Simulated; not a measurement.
Reactions of H5NOSiZn, SMILES `O[SiH2][NH][ZnH]`.

Calculated with an electronic-structure code (gas phase, PBE0-D4/def2-TZVP geometries, no zero-point term in ΔE). CCSD(T)/CBS adds triple-zeta CCSD(T) − MP2 to the extrapolated MP2 energy (def2 sets, frozen cores). This one scheme is used for every species, atoms too. Functionals use def2-TZVPP. No spin–orbit coupling; open shells (•) take unrestricted orbitals. Spin–orbit coupling would lower the free atoms: a little for O, Si. Bonds to Zn are less sure, by a few kJ/mol each and by 10 to 20 or more in all where they break to atoms, as the def2 sets lack core-valence functions. Scalar relativity is left out up to krypton. Each species was taken in one conformer, which may not be the lowest.

| reaction | CCSD(T)/CBS(def2) (kcal/mol) |
| --- | --- |
| `O[SiH2][NH][ZnH]` + `C[SiH](N)O` → `C[SiH](O)N[SiH2]O` + `[NH2][ZnH]` | 2.6 |
| `O[SiH2][NH][ZnH]` + `N[Si](O)(F)F` → `O[SiH2]N[Si](O)(F)F` + `[NH2][ZnH]` | ? |
| `O[SiH2][NH][ZnH]` + `N#CN` → `N#CN[SiH2]O` + `[NH2][ZnH]` | 4.4 |
| `O[SiH2][NH][ZnH]` + CH₄ → `C[SiH2][NH][ZnH]` + H₂O | 27.4 |
| `O[SiH2][NH][ZnH]` + `NBO` → `OBN[SiH2]O` + `[NH2][ZnH]` | 8.3 |
| `O[SiH2][NH][ZnH]` → `O[SiH]` + `[NH2][ZnH]` | ? |
| `O[SiH2][NH][ZnH]` + `N=CF` → `O[SiH2]/N=C/F` + `[NH2][ZnH]` | 6.6 |
| `O[SiH2][NH][ZnH]` → 5 H• + N• + O• + Si• + Zn (atom) | 666.9 |
| `O[SiH2][NH][ZnH]` + `CO[SiH](O)O` → `CO[SiH](O)O[SiH2]O` + `[NH2][ZnH]` | ? |

Task: Fill in the missing values. (Estimate.)

Result: Computed: `O[SiH2][NH][ZnH]` + `N[Si](O)(F)F` → `O[SiH2]N[Si](O)(F)F` + `[NH2][ZnH]`: +3.8 kcal/mol; `O[SiH2][NH][ZnH]` → `O[SiH]` + `[NH2][ZnH]`: +65.9 kcal/mol; `O[SiH2][NH][ZnH]` + `CO[SiH](O)O` → `CO[SiH](O)O[SiH2]O` + `[NH2][ZnH]`: -10.3 kcal/mol.

Largest T1 diagnostic: 0.017, for Zn (atom).

Wall-clock times of runs on species here (3 to 15 atoms): PBE0-D4/def2-TZVPP single point (18 runs), 0.2 to 4.1 s each on 2 to 4 threads, plus one NVIDIA H100 GPU for 3 of the runs; PBE0-D4/def2-TZVP vibrational analysis (14 runs), 0.8 s to 2.8 min each on 2 to 4 threads. They ran on various AMD EPYC, Arm Neoverse and Intel Xeon processors (where recorded). Some hosts and some GPUs were shared, so the times are rough. The program was a development build.
